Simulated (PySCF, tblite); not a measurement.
Isomers of C4H10O4SSi, one GFN2-xTB conformer each. Single-point energies are computed at PBE0/pcSseg-1 (PySCF, gas phase, no added dispersion term), electronic only.

Problem. Rank them by PBE0/pcSseg-1 energy, lowest first (kcal/mol).
A. `[O:1]=[S:2](=[O:3])([OH:4])[CH2:5][O:6][SiH:7]1[CH2:8][CH2:9][CH2:10]1` with O1–S2–O4–H 15°, O1–S2–C5–O6 -37°, S2–C5–O6–Si7 15°, C5–O6–Si7–C8 173°, O6–Si7–C8–C9 -138°, Si7–C8–C9–C10 17°, C8–C9–C10–Si7 -17°, O6–Si7–C10–C9 107°
B. `[CH3:1][C@@H:2]([C:3](=[O:4])[CH2:5][SiH3:6])[S:7](=[O:8])(=[O:9])[OH:10]` with C1–C2–C3–O4 -115°, C2–C3–C5–Si6 101°, C1–C2–S7–O8 -170°, C2–S7–O10–H 112°

Solution. A (0.0), B (4.2).

As drawn, the lower has a four-membered ring and an Si–O bond, which the higher lacks; the higher has a C=O bond, which the lower lacks. GFN2-xTB itself gives, in the same order: 0.0, 13.1. Both levels put the same isomer lowest.

Problem. Which frontier levels, dipoles and rotational constants go with these structures?

Solution. 
```
                         SMILES  HOMO (eV, PBE0/pcSseg-1)  LUMO (eV)  dipole (D)       A, B, C (MHz)
         O=S(=O)(O)CO[SiH]1CCC1                     -7.25       0.22        1.59  2533, 632.4, 596.6
C[C@@H](C(=O)C[SiH3])S(=O)(=O)O                     -7.71      -1.20        2.81  1373, 920.8, 719.8
```

Problem. What happens when harmonic zero-point energies from GFN2-xTB frequencies are added?

Solution. 
| SMILES | ZPE (kcal/mol) | electronic (kcal/mol) | with ZPE (kcal/mol) |
| --- | --- | --- | --- |
| O=S(=O)(O)CO[SiH]1CCC1 | 90.9 | 0.0 | 0.0 |
| C[C@@H](C(=O)C[SiH3])S(=O)(=O)O | 86.6 | 4.2 | 0.0 |

The zero-point energies span 4.3 kcal/mol. C[C@@H](C(=O)C[SiH3])S(=O)(=O)O becomes the lowest.

Wall times with 20 atoms in the input: PBE0/pcSseg-1 NMR shielding in PySCF (2 runs), 82 s to 3.5 min each. They ran on one thread of Intel Xeon Platinum 8259CL or Intel Xeon at 2.5 GHz. The times give a sense of scale. The hosts were shared, so the times are rough.
